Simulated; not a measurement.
Ideal-gas functions of `[CH3][Y]([OH])[OH]` at 400 K and 1 bar, from a frequency run at PBE0-D4/def2-TZVP.

Molar mass 137.96 g/mol, point group Cs (symmetry number 1), electronic degeneracy 1, moments of inertia 121.58, 123.66, 239.035 u Å². Harmonic wavenumbers (cm⁻¹, unscaled): 27, 34, 118, 130, 258, 318, 374, 430, 433, 436, 455, 619, 630, 1149, 1428, 1429, 2991, 3058, 3075, 3998, 3998.

Use S(trans) = R[1.5 ln M + 2.5 ln T − 1.1517]; rotational temperatures θ = 24.2544 K / I; S(rot) = R[ln(√π/σ · √(T³/θAθBθC)) + 1.5]; for each mode x = 1.438777 ν̃/T, S = R[x/(eˣ − 1) − ln(1 − e⁻ˣ)] and H = RT x/(eˣ − 1); 1 cm⁻¹ = 0.0119627 kJ/mol; R = 8.31446 J/(mol·K).

Task: By hand: the entropy, in J/(mol·K).

Result: Translation 176.4. Rotation: θ = 0.1995, 0.1961, 0.1015 K, giving 114.9. Vibration, mode by mode: 27.71, 25.79, 15.50, 14.71, 9.23, 7.64, 6.45, 5.47, 5.42, 5.38, 5.09, 3.19, 3.09, 0.69, 0.30, 0.30, 0.00, 0.00, 0.00, 0.00, 0.00, in all 136.0. Electronic 0.0. Sum 427.3 J/(mol·K).

Task: By hand: H − E and G − E in kJ/mol, counted from the electronic energy.

Result: Zero-point energy ½ × 25388 × 0.0119627 = 151.9; thermal vibration 24.6; translation, rotation and pV give 4 RT = 13.3. H − E = 189.8 kJ/mol, and G − E = 189.8 − 400 × 427.3/1000 = 18.9 kJ/mol.

Vibration gives 32 % of the entropy, 83.7 J/(mol·K) of it from the modes under 150 cm⁻¹: soft modes count most, and the harmonic formula is weakest for them. The sum counts one conformer and one mirror image; others add a mixing term.

Wall-clock times of runs on this molecule (9 atoms): PBE0-D4/def2-TZVP relaxation, 35 s; PBE0-D4/def2-TZVP vibrational analysis, 81 s. They ran on 4 threads of Arm Neoverse V1. The hosts were shared with other jobs. The program was a development build.
